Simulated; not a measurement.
Reaction (ligand exchange at a W–N bond): `[CH3][W]([NH2])(=[O])=[O]` + H–F → `[CH3][W](=[O])(=[O])[F]` + NH₃

Gas-phase electronic energies from the program, PBE0-D4/def2-TZVP geometries. CCSD(T)/CBS adds triple-zeta CCSD(T) − MP2 to the extrapolated MP2 energy (def2 sets, frozen cores). This one scheme is used for every species. Functionals use def2-TZVPP. HSE06 is defined as in plane-wave codes. Elements past krypton have def2 core potentials. For W outer-core shells are correlated without core-valence functions, which leaves a few kJ/mol of doubt a bond. One conformer a species, not always the lowest.

**Question.** Is it downhill or uphill in electronic energy at CCSD(T)/CBS, and by how much? (An estimate is asked.)

**Answer.** Computed: Downhill: ΔE = -40.6 kJ/mol.

**Question.** What do these levels give: BLYP-D4, B97M-V, HSE06-D4, PBE-QIDH, MP2/def2-SVP, CCSD(T)/def2-SVP? (Estimate.)

**Answer.** Computed: BLYP-D4 -54.4, B97M-V -64.5, HSE06-D4 -46.5, PBE-QIDH -44.9, MP2/def2-SVP -51.0, CCSD(T)/def2-SVP -51.0 kJ/mol.

Largest T1 diagnostic among the species: 0.023, so the coupled-cluster value is less sure than usual.

From r2SCAN to r2SCAN0 (25 % exact exchange), in def2-TZVPP and without D4, ΔE moves by +6.6 kJ/mol. Leaving LDA and LC-ωPBE aside and taking each functional with its dispersion term where it has one, the values spread over 19.6 kJ/mol, from B97M-V to PBE-QIDH. LDA lies +11.5 kJ/mol from PBE without D4. At CCSD(T), def2-SVP lies −10.4 kJ/mol from the extrapolated value and def2-TZVPP −1.0 kJ/mol.

Wall-clock times of runs on species here (2 to 10 atoms): BLYP-D4/def2-TZVPP single point (4 runs), 0.15 to 2.2 s each; LC-wPBE/def2-TZVPP single point (3 runs), 0.75 to 2.4 s each; PBE0-D4/def2-TZVP relaxation (4 runs), 0.76 to 26 s each; CCSD(T)/def2-TZVPP single point (4 runs), 0.25 s to 4 min each. They ran on 2 to 4 threads of various AMD EPYC, Arm Neoverse and Intel Xeon processors (where recorded). Some hosts were shared, so the times are rough. The program was a development build.
